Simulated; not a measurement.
```yaml
crystal:
  periodic: [false, false, false]
  atoms:
    - {symbol: C, position_ang: [-1.531939, 1.662557, -2.754412]}
    - {symbol: C, position_ang: [-2.263033, 0.533192, -2.040537]}
    - {symbol: C, position_ang: [-3.750443, 0.834923, -1.918323]}
    - {symbol: C, position_ang: [-1.624925, 0.183485, -0.691912]}
    - {symbol: C, position_ang: [-1.655875, 1.297705, 0.339591]}
    - {symbol: S, position_ang: [-1.019087, 0.857058, 1.970987]}
    - {symbol: C, position_ang: [0.732489, 0.560041, 1.620586]}
    - {symbol: C, position_ang: [1.100505, -0.904418, 1.450202]}
    - {symbol: C, position_ang: [2.561341, -1.142518, 1.072868]}
    - {symbol: C, position_ang: [3.525220, -0.659908, 2.148155]}
    - {symbol: C, position_ang: [2.790431, -2.616978, 0.774087]}
    - {symbol: H, position_ang: [-1.926281, 1.804835, -3.763698]}
    - {symbol: H, position_ang: [-1.646180, 2.612758, -2.225468]}
    - {symbol: H, position_ang: [-0.461865, 1.453919, -2.840220]}
    - {symbol: H, position_ang: [-2.161522, -0.366017, -2.661129]}
    - {symbol: H, position_ang: [-3.929250, 1.762029, -1.366479]}
    - {symbol: H, position_ang: [-4.279678, 0.030193, -1.400981]}
    - {symbol: H, position_ang: [-4.204922, 0.954587, -2.904964]}
    - {symbol: H, position_ang: [-2.126155, -0.693786, -0.270365]}
    - {symbol: H, position_ang: [-0.585046, -0.109480, -0.870035]}
    - {symbol: H, position_ang: [-1.115660, 2.181428, -0.009915]}
    - {symbol: H, position_ang: [-2.683074, 1.612452, 0.541214]}
    - {symbol: H, position_ang: [1.279935, 1.001455, 2.455659]}
    - {symbol: H, position_ang: [0.997627, 1.139399, 0.730202]}
    - {symbol: H, position_ang: [0.456203, -1.348548, 0.686256]}
    - {symbol: H, position_ang: [0.874524, -1.439315, 2.380306]}
    - {symbol: H, position_ang: [2.765169, -0.575098, 0.153883]}
    - {symbol: H, position_ang: [4.560310, -0.869173, 1.866548]}
    - {symbol: H, position_ang: [3.444757, 0.414522, 2.325492]}
    - {symbol: H, position_ang: [3.330068, -1.171246, 3.096591]}
    - {symbol: H, position_ang: [2.128760, -2.970562, -0.020913]}
    - {symbol: H, position_ang: [3.821524, -2.804211, 0.463484]}
    - {symbol: H, position_ang: [2.596053, -3.225304, 1.663209]}
basis:
  gaussian: {orbitals: cc-pVTZ, point_charges: [{charge: -1.00, position_ang: [7.552, -0.201, 0.810]}]}
total_charge: 1
magnetization: {spin_polarized: true, initial_magnetization: 5}
hamiltonian: {xc: {name: revPBE0}, dispersion: d3bjatm}
accuracy: high
scf: {lower_state_search: full}
output: {forces: true}
```

```sh
$ dft run in.yaml --threads 11 --pin off --events-out ev --progress --plain --max-ram 174080MiB --backend cuda --devices 0, --max-vram 75GiB
```

It prints (some lines left out):

```
Functional definition: revPBE0
12016 factors; integrals over basis functions are off by at most 2.2e-7 eV
mean field evaluation 1: about -21510.6534 eV, gradient 8.1e1 eV
mean field evaluation 2: about -21510.8725 eV, gradient 8.1e1 eV
mean field evaluation 4: about -21515.9178 eV, gradient 6.0e1 eV
mean field evaluation 8: about -21543.1205 eV, gradient 1.8e0 eV
mean field evaluation 16: about -21543.2675 eV, gradient 1.5e-1 eV
mean field evaluation 32: about -21543.2700 eV, gradient 1.3e-3 eV
mean field evaluation 64: about -21543.2700 eV, gradient 1.0e-7 eV
mean field -21543.26996157 eV, -791.7005685347 hartree, gradient 1.0e-7 eV, S^2 8.757595; 19 other end points of the search recorded, 0 dependent functions left out
reference -21543.26996759 eV, -791.7005687560 hartree; 51, 46 occupied and 591, 596 virtual orbitals, 12016 factors
Total energy: -21545.16495205 eV, -791.7702081505 hartree
Atom 0 at    -1.531939     1.662557    -2.754412 Å, force     0.246253     0.055515     0.224320 eV/Å
Atom 1 at    -2.263033     0.533192    -2.040537 Å, force    -0.586476     0.547537    -1.295899 eV/Å
Atom 2 at    -3.750443     0.834923    -1.918323 Å, force    -0.146137    -0.034458     0.356623 eV/Å
Atom 3 at    -1.624925     0.183485    -0.691912 Å, force     0.445492    -0.187175     1.792125 eV/Å
Atom 4 at    -1.655875     1.297705     0.339591 Å, force    -3.565980     1.951000    -7.083636 eV/Å
Atom 5 at    -1.019087     0.857058     1.970987 Å, force    -3.389323    -0.942982     6.489222 eV/Å
Atom 6 at     0.732489     0.560041     1.620586 Å, force     7.532088    -2.302165    -0.579156 eV/Å
Atom 7 at     1.100505    -0.904418     1.450202 Å, force    -2.479406     1.958225     2.073834 eV/Å
Atom 8 at     2.561341    -1.142518     1.072868 Å, force     3.647125    -1.200799    -1.872405 eV/Å
Atom 9 at     3.525220    -0.659908     2.148155 Å, force    -1.410134     0.598385     0.908044 eV/Å
Atom 10 at     2.790431    -2.616978     0.774087 Å, force    -0.880062     0.141030     0.288110 eV/Å
Atom 11 at    -1.926281     1.804835    -3.763698 Å, force    -0.035802    -0.099783     0.013308 eV/Å
Atom 12 at    -1.646180     2.612758    -2.225468 Å, force    -0.036960    -0.040515    -0.021349 eV/Å
Atom 13 at    -0.461865     1.453919    -2.840220 Å, force    -0.029195     0.008688    -0.055375 eV/Å
Atom 14 at    -2.161522    -0.366017    -2.661129 Å, force     0.121655    -0.136159     0.161670 eV/Å
Atom 15 at    -3.929250     1.762029    -1.366479 Å, force     0.054614    -0.034455    -0.030159 eV/Å
Atom 16 at    -4.279678     0.030193    -1.400981 Å, force    -0.018170     0.017326    -0.040034 eV/Å
Atom 17 at    -4.204922     0.954587    -2.904964 Å, force     0.114772    -0.075568    -0.051267 eV/Å
Atom 18 at    -2.126155    -0.693786    -0.270365 Å, force    -0.118754    -0.059280    -0.122620 eV/Å
Atom 19 at    -0.585046    -0.109480    -0.870035 Å, force     0.133852    -0.008279    -0.215621 eV/Å
Atom 20 at    -1.115660     2.181428    -0.009915 Å, force     0.380375     0.148394     0.353228 eV/Å
Atom 21 at    -2.683074     1.612452     0.541214 Å, force    -0.079698    -0.014100     0.073420 eV/Å
Atom 22 at     1.279935     1.001455     2.455659 Å, force    -0.086727     0.179808     0.265349 eV/Å
Atom 23 at     0.997627     1.139399     0.730202 Å, force    -0.448159     0.248572    -0.398581 eV/Å
Atom 24 at     0.456203    -1.348548     0.686256 Å, force     0.322050    -0.331056    -0.697028 eV/Å
Atom 25 at     0.874524    -1.439315     2.380306 Å, force     0.117582     0.039532     0.003903 eV/Å
Atom 26 at     2.765169    -0.575098     0.153883 Å, force    -0.414501     0.044534    -0.011894 eV/Å
Atom 27 at     4.560310    -0.869173     1.866548 Å, force     0.470008    -0.419756    -0.501745 eV/Å
Atom 28 at     3.444757     0.414522     2.325492 Å, force    -0.128515    -0.067255    -0.063745 eV/Å
Atom 29 at     3.330068    -1.171246     3.096591 Å, force     0.305662    -0.003205     0.139516 eV/Å
Atom 30 at     2.128760    -2.970562    -0.020913 Å, force     0.130849     0.000266    -0.116397 eV/Å
Atom 31 at     3.821524    -2.804211     0.463484 Å, force     0.202571     0.115199    -0.078712 eV/Å
Atom 32 at     2.596053    -3.225304     1.663209 Å, force     0.142230     0.004159     0.001239 eV/Å
Dipole moment:     1.494610    -0.426390     0.206722 e Å
```

Question: What is wrong with this run?

Answer: The spin is set far too high for this molecule. The calculation finished and met its thresholds. The result belongs to that input, not to the molecule as meant.
